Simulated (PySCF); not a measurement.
Species: C7H11BSSe.
Numbering: `[CH3:1][Se:2][c:3]1[cH:4][cH:5][c:6]([B:7]([CH3:8])[CH3:9])[s:10]1` (hydrogens: H11, H12, H13 on C1; H14 on C4; H15 on C5; H16, H17, H18 on C8; H19, H20, H21 on C9)

Computed by this run: PBE0-D3(BJ)/def2-SVP geometry optimisation, gas phase (PySCF 2.14.0); density fitting, grid level 2; the optimiser is geomeTRIC in internal coordinates, started from a GFN2-xTB structure.

Geometry at step 0:
```
atom  x, y, z in Å
C1     -4.1820    0.5330    0.0942
Se2    -3.5718   -0.5723   -1.3916
C3     -1.7140   -0.4813   -1.0686
C4     -0.7462   -1.0977   -1.8213
C5      0.5419   -0.8458   -1.3387
C6      0.6011   -0.0432   -0.2208
B7      1.8231    0.4340    0.5707
C8      1.6550    1.3610    1.8369
C9      3.2649   -0.0211    0.1039
S10    -1.0278    0.4110    0.2386
H11    -5.2661    0.5746    0.0362
H12    -3.8708    0.0779    1.0313
H13    -3.7599    1.5302   -0.0037
H14    -0.9737   -1.7025   -2.6827
H15     1.4274   -1.2458   -1.8007
H16     2.1249    0.9129    2.7116
H17     2.1644    2.3120    1.6826
H18     0.6206    1.5812    2.0934
H19     3.4456    0.2281   -0.9405
H20     4.0651    0.4225    0.6908
H21     3.3694   -1.1031    0.1780
```

**Question.** Give the atomic forces at this geometry.

**Answer.** 
```tsv
atom	Fx (eV/Å)	Fy (eV/Å)	Fz (eV/Å)
C1	0.376	-0.320	-0.408
Se2	-0.018	0.052	0.072
C3	-0.599	0.415	0.510
C4	-0.053	-0.054	-0.077
C5	-0.027	0.041	0.047
C6	-0.223	0.239	0.301
B7	0.239	0.111	0.194
C8	-0.197	-0.310	-0.410
C9	-0.384	0.234	0.207
S10	0.167	-0.195	-0.247
H11	-0.386	-0.005	-0.049
H12	0.054	-0.132	0.359
H13	0.091	0.375	-0.003
H14	-0.075	-0.313	-0.440
H15	0.522	-0.214	-0.242
H16	0.273	-0.233	0.355
H17	0.292	0.401	-0.113
H18	-0.420	0.119	0.141
H19	0.039	0.095	-0.490
H20	0.328	0.199	0.270
H21	0.002	-0.505	0.026
```

The largest, 0.89 eV/Å, acts on C3; the rms over all components is 0.275 eV/Å. The forces sum to zero within rounding, as they must for an isolated molecule in no field.

**Question.** Give the force on C3 in Eh/bohr and in nN.

**Answer.** 0.889 eV/Å ÷ 51.422 = 0.01730 Eh/bohr, and 0.889 eV/Å × 1.602 = 1.42 nN.

**Question.** How far is this geometry from the end of the optimisation?

**Answer.** 0.058 eV above it, and 0.025 Å rms away after alignment. The bonds farthest from their final lengths, with half the difference of the two atoms' forces along the bond (positive lengthens):

```json
{"bond": "C5–H15", "now (Å)": "1.076", "final (Å)": "1.092", "force along bond (eV/Å)": "+0.34"}
{"bond": "C8–H17", "now (Å)": "1.090", "final (Å)": "1.105", "force along bond (eV/Å)": "+0.40"}
{"bond": "C9–H21", "now (Å)": "1.089", "final (Å)": "1.104", "force along bond (eV/Å)": "+0.38"}
{"bond": "C8–H16", "now (Å)": "1.089", "final (Å)": "1.104", "force along bond (eV/Å)": "+0.39"}
{"bond": "C4–H14", "now (Å)": "1.077", "final (Å)": "1.091", "force along bond (eV/Å)": "+0.22"}
{"bond": "C9–H19", "now (Å)": "1.089", "final (Å)": "1.103", "force along bond (eV/Å)": "+0.35"}
```

The angle farthest from its final value is B7–C8–H18, 114.2° against 116.2°.

Of the 6 listed bonds off by 0.010 Å or more, this force points towards the final length in 6.

The cost below is that of the whole optimisation. Hardware: one thread, Arm Neoverse V2 (aarch64), no GPU, shared host with 192 logical CPUs at a one-minute load of 93. Cost: 2.6 min wall, 1.1 GiB resident at most.
